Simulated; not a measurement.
The gradient vanishes at this geometry of [ZrH2(CH3)]+.

```xyz
7

Zr    -1.1291     0.0000     0.0185
H     -2.0513     0.0000     1.5824
H     -1.9709     0.0000    -1.5913
C      0.9937     0.0000     0.0322
H      1.4571     0.0000     1.0338
H      1.3503    -0.8849    -0.5377
H      1.3503     0.8849    -0.5377
```
Charge +1, spin multiplicity 1.

Problem. A frequency calculation with PBE/def2-TZVP with def2 ECPs, restricted as run follows. What does it show?

Solution. Saddle of order 2, 496i, 69i cm⁻¹. Harmonic wavenumbers (cm⁻¹): 496i, 69i, 260, 288, 550, 655 (the lowest ones). The lowest imaginary mode moves mainly H3, H2. Stepping along it and relaxing lowers the energy by 10.2 kcal/mol: the bonds are kept, in a shape that is pyramidal, angles summing to 306° (that point against this one: sorted bond angles differing by up to 20°; H–C–Zr–H torsions 2/110/126° against 0/57/123/180°), and the point group is then Cs (minimum).
